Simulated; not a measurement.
The magnesium ion Mg+, 11 electrons, occupied as [Ne] 4f1 (not the ground configuration). Calculated with a radial shooting solver on a logarithmic mesh with Libxc functionals: scalar-relativistic Kohn-Sham, B86b exchange with PBE correlation, spin-unpolarised, spherical densities, finite nucleus; Fermi nuclear charge, rms radius 3.057 fm.

X-ray form factor f0, the Fourier transform of the density (f0(0) = 11):

sin(theta)/lambda (1/angstrom),f0 (electrons)
0.05,10.041
0.1,9.611
0.15,9.257
0.2,8.737
0.25,8.136
0.3,7.491
0.4,6.191
0.5,5.015
0.6,4.047
0.8,2.735
1,2.035
1.25,1.608
1.5,1.390
2,1.117

Run time: the run behind this took 0.07 s (wall time) on one thread (processor not recorded).
